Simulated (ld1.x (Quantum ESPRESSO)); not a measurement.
Cutoff test, Ga, TM

ld1.x (Quantum ESPRESSO) 7.5 input, shortened:

```
&input
   title='Ga', zed=31., rel=0, dft='PBESOL', iswitch=3,
   config='[Ar] 3d10 4s1 4p0'
 /
 &inputp
   pseudotype=2, tm=.true., lloc=-1, rcloc=1.35,
   nlcc=.true., rcore=1.34
 /
2
4S  1  0   1.00   0.00  1.50  1.50  0.0
4P  2  1   0.00   0.00  1.45  1.45  0.0
 &test
   configts(1)='4s1 4p0'
 /
```

The pseudo-atom Hamiltonian at the reference potential is diagonalised in spherical Bessel functions j_l(qr) that vanish at 20 bohr, with q² up to the cutoff. All-electron valence levels (Ry): 4s -1.8803, 4p -1.2929.

How do the lowest levels (Ry) of each channel move with the cutoff, and are there ghosts?

```csv
cutoff (Ry),s #1,s #2,s #3,p #1,d #1,d #2,f #1,f #2,Σ f·Δε (mRy)
8,-1.8470,-0.6560,-0.3201,-1.2227,-0.7192,-0.3268,-0.2838,-0.1610,33.6
15,-1.8764,-0.6578,-0.3207,-1.2406,-0.7568,-0.3404,-0.2841,-0.1612,4.2
25,-1.8792,-1.2021,-0.6485,-1.2438,-0.7769,-0.3476,-0.2841,-0.1613,1.4
35,-1.8793,-1.7860,-0.6503,-1.2646,-0.7822,-0.3496,-0.2841,-0.1613,1.3
50,-1.9005,-1.8796,-0.6508,-1.2885,-0.7836,-0.3501,-0.2842,-0.1613,1.0
70,-1.9017,-1.8804,-0.6511,-1.2928,-0.7837,-0.3502,-0.2842,-0.1613,0.2
400,-1.9029,-1.8806,-0.6511,-1.2931,-0.7837,-0.3502,-0.2842,-0.1613,0.0
```

Result: ghost state, extra bound levels that the all-electron valence spectrum of the same l lacks: s at -25.9 eV (a true bound ghost makes a file unfit for plane-wave use); 10 mRy is reached at 12 Ry and 1 mRy at 55 Ry.

The cutoffs count occupied waves only; the empty 4p level needs 45 Ry at the loose tolerance. 6 of 7 tests not solved or not reliable.

Timing: the calculation behind this needed 1.2 s (wall time) on one thread (processor not recorded).
